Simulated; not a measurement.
Fm III, configuration [Rn] 5f12.

All-electron calculation, non-relativistic Kohn-Sham, PBE, spin-unpolarised, spherical densities, point nucleus; relativity is left out, which matters for an element this heavy. Program: a radial shooting solver on a logarithmic mesh with Libxc functionals.

Energy parts (eV):
part                       energy
total                  -851365.18
kinetic                 851207.57
electron-nucleus      -2019380.35
Hartree                 330402.99
exchange-correlation    -13595.39

Orbitals (lengths in bohr, moments of r in powers of bohr; r(max) is where P^2 peaks):
orbital  occ.  eigenvalue (eV)   r(max)
1s          2        -119463.2  0.01004
2s          2        -21078.33  0.05418
2p          6        -20452.27  0.04189
3s          2        -5461.465   0.1457
3p          6        -5149.404   0.1362
3d         10        -4566.285   0.1058
4s          2        -1441.192   0.3143
4p          6        -1292.740   0.3102
4d         10        -1014.755   0.2965
4f         14        -626.0223   0.2474
5s          2        -321.7302   0.6320
5p          6        -261.1688   0.6469
5d         10        -153.5912   0.6828
5f         12         -26.8927   0.7927
6s          2         -52.0432    1.367
6p          6         -35.7644    1.501

The highest occupied level is 5f at -26.893 eV. The electron density at the nucleus is 7.238e+05 e/bohr^3. For comparison, the ionisation energy in NIST's Atomic Spectra Database is 23.2 eV (semi-empirical). In exact Kohn-Sham theory the highest level is minus the ionisation energy, but local and semilocal functionals leave it too shallow, through self-interaction and a potential that decays too fast; potentials with the right tail come closer. Summed over all electrons, <r^2> = 54.68 bohr^2, which gives a Langevin (diamagnetic) susceptibility term of -43.3 x 10^-6 cm^3/mol. The density falls to 0.001 e/bohr^3 at r = 3.54 bohr. Virial ratio -V/T = 2.00019.

Beside tabulated values, note that spin-unpolarised runs miss the spin-polarisation part of the exchange energy of open shells.

Run time: the run behind this took 0.14 s of wall time on one thread (processor not recorded).
